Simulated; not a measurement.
All-electron atom: the neodymium ion Nd2+ in [Xe] 4f3 6p1 (not the ground configuration). All-electron calculation, scalar-relativistic Kohn-Sham, SCAN, spin-polarised, spherical densities, finite nucleus; open shells are filled with parallel spins first (spin-orbit coupling, left out, can overturn this in heavy ions); meta-GGA in the generalised Kohn-Sham scheme; Fermi nuclear charge, rms radius 4.9123 fm. Program: a radial shooting solver on a logarithmic mesh with Libxc functionals.

Radial electron density D(r) = 4 pi r^2 rho(r):

```
   r/bohr * D(r) (the largest magnitude, 102, reaches the edge; | marks zero)
   0.0021 |     *
 0.002846 |        *
 0.003888 |             *
  0.00527 |                   *
 0.007142 |                           *
 0.009757 |                                   *
  0.01322 |                                         *
  0.01792 |                                          *
  0.02429 |                                       *
  0.03318 |                                     *
  0.04497 |                                           *
  0.06095 |                                                     *
  0.08326 |                                                      *
   0.1128 |                                            *
   0.1529 |                                          *
   0.2089 |                                                *
   0.2831 |                                  *
   0.3837 |                  *
   0.5243 |                     *
   0.7105 |                 *
   0.9629 |        *
    1.315 |    *
    1.783 |  *
    2.416 |*
    3.301 *
    4.474 *
    6.063 *
    8.283 *
    11.23 *
```

D(r) has 4 maxima, at r = 0.0164, 0.0727, 0.204, 0.568 bohr, and minima at 0.0316, 0.135, 0.409 bohr, inside which lie 1.96, 11.14, 29.01 electrons.

Time and hardware: the run behind this took 0.3 s of wall time on one thread (processor not recorded).
